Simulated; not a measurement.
Dispersion coefficients C6 (hartree bohr^6) between ground-configuration atoms and ions, from the Casimir-Polder integral (3/pi) of alpha_A(iw) alpha_B(iw). All-electron calculation, scalar-relativistic Kohn-Sham, LB94 model potential, spin-polarised, spherical densities, finite nucleus; open shells are filled with parallel spins first (spin-orbit coupling, left out, can overturn this in heavy ions); Fermi nuclear charge, rms radius of each element as measured or else 0.836 A^(1/3) + 0.57 fm. Program: a radial shooting solver on a logarithmic mesh with Libxc functionals. Response by self-consistent Sternheimer equations with the Hartree and adiabatic LDA kernel, the relativistic mass of each level held fixed and spin-orbit coupling left out. For heavy and open-shell atoms this level of theory can miss by tens of per cent.

C6     Pa3+     Fe   Xe3+    Cm+    Fr+    Tl+
Pa3+  79.61
Fe    141.5  360.8
Xe3+  66.05  121.1  55.33
Cm+   195.1  462.2  166.0  600.2
Fr+   125.2  242.8  105.6  328.8  203.5
Tl+   102.1  199.7  85.83  269.8  165.3  134.7

Static polarisabilities (bohr^3): Pa3+ ([Rn] 5f2) 11.73, Fe ([Ar] 3d6 4s2) 45.83, Xe3+ ([Kr] 4d10 5s2 5p3) 9.321, Cm+ ([Rn] 5f7 7s2) 53.60, Fr+ ([Rn]) 19.90, Tl+ ([Hg]) 17.16. The combination rule 2 Ca Cb / ((alpha_b/alpha_a) Ca + (alpha_a/alpha_b) Cb) gives 115.6 for Fe-Xe3+, against 121.1 from the integral.

Run times: 6 timed runs behind this took 0.93 to 2.6 s of wall time each (median 2.2 s), on one thread (processor not recorded).
